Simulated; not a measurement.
Question: Rg I, 111 electrons, occupied as [Rn] 5f14 6d10 7s1 (a chosen configuration; the ground configuration is not known). All-electron calculation, scalar-relativistic Kohn-Sham, r2SCAN, spin-polarised, spherical densities, finite nucleus; open shells are filled with parallel spins first (spin-orbit coupling, left out, can overturn this in heavy ions); meta-GGA in the generalised Kohn-Sham scheme; Fermi nuclear charge, rms radius 6.05 fm (estimated from 0.836 A^(1/3) + 0.57 fm). Program: a radial shooting solver on a logarithmic mesh with Libxc functionals. Some entries of the table are withheld. Estimate them.

| orbital | occ. | eigenvalue (Ry) | <r> (bohr) | <r^2> (bohr^2) |
|---|---|---|---|---|
| 1s up | 1 | -13793.28 | 0.009981 | 0.0001452 |
| 1s down | 1 | -13793.28 | 0.009981 | 0.0001452 |
| 2s up | 1 | -2798.127 | 0.04189 | 0.002113 |
| 2s down | 1 | -2798.127 | 0.04189 | 0.002113 |
| 2p up | 3 | -2116.002 | 0.04205 | 0.002181 |
| 2p down | 3 | -2116.002 | 0.04205 | 0.002181 |
| 3s up | 1 | -748.9634 | 0.1093 | 0.01373 |
| 3s down | 1 | -748.9628 | 0.1093 | 0.01373 |
| 3p up | 3 | -566.3496 | 0.1187 | 0.01639 |
| 3p down | 3 | -566.3490 | 0.1187 | 0.01639 |
| 3d up | 5 | -452.9610 | 0.1095 | 0.01400 |
| 3d down | 5 | -452.9605 | 0.1095 | 0.01400 |
| 4s up | 1 | -213.0094 | 0.2332 | 0.06138 |
| 4s down | 1 | -213.0082 | 0.2332 | 0.06138 |
| 4p up | 3 | -153.7984 | 0.2608 | 0.07726 |
| 4p down | 3 | -153.7969 | 0.2608 | 0.07726 |
| 4d up | 5 | -110.4576 | 0.2696 | 0.08346 |
| 4d down | 5 | -110.4560 | 0.2696 | 0.08346 |
| 4f up | 7 | -69.96571 | 0.2564 | 0.07580 |
| 4f down | 7 | -69.96439 | 0.2564 | 0.07580 |
| 5s up | 1 | -54.36414 | 0.4630 | 0.2395 |
| 5s down | 1 | -54.36321 | 0.4629 | 0.2395 |
| 5p up | 3 | -34.87893 | 0.5338 | 0.3195 |
| 5p down | 3 | -34.87757 | 0.5337 | 0.3194 |
| 5d up | 5 | -19.15591 | 0.6028 | 0.4114 |
| 5d down | 5 | -19.15323 | 0.6028 | 0.4114 |
| 6s down | 1 | -9.36890 | 0.9548 | 1.017 |
| 6s up | 1 | -9.36890 | 0.9547 | 1.017 |
| 5f up | 7 | -4.70305 | 0.7298 | 0.6214 |
| 5f down | 7 | -4.70025 | 0.7298 | 0.6213 |
| 6p up | 3 | (1) | 1.204 | 1.629 |
| 6p down | 3 | (2) | 1.201 | 1.617 |
| 7s up | 1 | -0.66550 | 2.542 | 7.334 |
| 7s down | 0 | -0.57483 | 2.568 | 7.532 |
| 6d up | 5 | -0.49775 | (3) | 4.097 |
| 6d down | 5 | -0.45938 | (4) | 3.991 |

Answer: 
(1) 6p up eigenvalue (Ry): -4.21823
(2) 6p down eigenvalue (Ry): -4.21708
(3) 6d up <r> (bohr): 1.860
(4) 6d down <r> (bohr): 1.835

Cost: the run behind this took 0.44 s of wall time on one thread (processor not recorded).
